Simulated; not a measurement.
cis-PdMe2(SMe2)2 (C6H18PdS2) was relaxed with PBE-D4 (def2-SVP) in these states: neutral singlet, neutral triplet. The geometries follow in no particular order.

In the def2 sets Pd takes a core potential; there is no spin–orbit coupling.

A:

```xyz
27

Pd    0.5074    0.4693    0.0279
C     0.6087    2.5008   -0.1446
H     0.3449    2.7813   -1.1882
H     1.5987    2.9354    0.0926
H    -0.1416    2.9418    0.5506
C     2.5327    0.4422    0.2844
H     2.7547    0.1050    1.3214
H     3.0322    1.4168    0.1206
H     2.9579   -0.2941   -0.4356
S     0.2618   -1.9433    0.3390
C     1.7873   -2.7099    0.9655
C     0.2401   -2.6295   -1.3504
H     2.6624   -2.3975    0.3627
H     1.6821   -3.8124    0.9660
H     1.9219   -2.3504    2.0030
H     1.1526   -2.3279   -1.9010
H     0.1480   -3.7336   -1.3187
H    -0.6479   -2.1965   -1.8485
S    -1.9029    0.3851   -0.3777
C    -2.5341    1.9574   -1.0382
C    -2.6518    0.4228    1.2838
H    -2.1827    2.8107   -0.4264
H    -3.6406    1.9318   -1.0809
H    -2.1260    2.0597   -2.0612
H    -2.3054    1.3149    1.8418
H    -3.7578    0.4105    1.2109
H    -2.3027   -0.4905    1.8014
```

B:

```xyz
27

Pd   -0.976   -0.167   -0.145
C    -1.902    0.304   -1.967
H    -1.241    0.924   -2.613
H    -2.802    0.903   -1.706
H    -2.222   -0.599   -2.531
C    -0.434    1.806    0.633
H    -1.345    2.146    1.169
H    -0.234    2.481   -0.223
H     0.433    1.808    1.329
S    -0.593   -1.373    2.033
C    -1.485   -0.394    3.283
C     1.120   -0.995    2.525
H    -1.223    0.678    3.194
H    -1.261   -0.768    4.302
H    -2.565   -0.522    3.075
H     1.300    0.097    2.485
H     1.330   -1.389    3.539
H     1.779   -1.494    1.789
S     1.213   -0.687   -1.097
C     1.823    0.863   -1.832
C     0.916   -1.637   -2.624
H     1.039    1.310   -2.474
H     2.748    0.672   -2.413
H     2.039    1.550   -0.993
H     0.170   -1.116   -3.254
H     1.867   -1.787   -3.174
H     0.506   -2.615   -2.311
```

**Question.** Judge from the bond lengths which geometry belongs to which state (an estimate).

**Answer.** A is the neutral singlet (Pd1–C6 2.042 Å, Pd1–S10 2.445 Å, Pd1–C2 2.041 Å); B is the neutral triplet (Pd1–C6 2.189 Å, Pd1–S10 2.519 Å, Pd1–C2 2.097 Å).

The name describes the singlet; other states may take another shape.

Time and hardware: of two timed runs behind this (PBE-D4/def2-SVP relaxation; inputs of 27 atoms), the shorter took 89 s of wall time and the longer 6.1 min, on 4 threads of Arm Neoverse V1. Launch command: `dft run in.yaml --threads 4 --pin off --events-out ev --progress --plain --max-ram 9574MiB`. The hosts were shared, so the times are rough. The program was a development build.
